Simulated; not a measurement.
Results at the PBE0-D4/def2-TZVP geometry: HOMO energy (PBE0/def2-TZVPP) -7.09 eV; HOMO–LUMO gap (PBE/def2-TZVPP) 4.89 eV; HOMO–LUMO gap (PBE0/def2-TZVPP) 7.04 eV.

Each molecule was computed in one conformer, which needn't be the lowest.

(1) Which molecule gave them?
A. `C=C1[SiH2]C1=C`
B. `[NH2][SnH2][CH2][SiH3]`
C. `[SiH3]NBS`
D. `C=C(C)B(C)F`

## Answers

(1) B. The others give `[SiH3]NBS`: -7.36, 5.33, 7.47; `C=C1[SiH2]C1=C`: -6.95, 3.32, 5.13; `C=C(C)B(C)F`: -7.71, 4.46, 6.53.

Wall-clock times of runs on species here: PBE0-D4/def2-TZVP vibrational analysis (2 runs), 2.9 to 4.3 min each. They ran on 2 to 4 threads of Arm Neoverse V1 or Intel Xeon Platinum 8259CL. Shared hosts; development build.
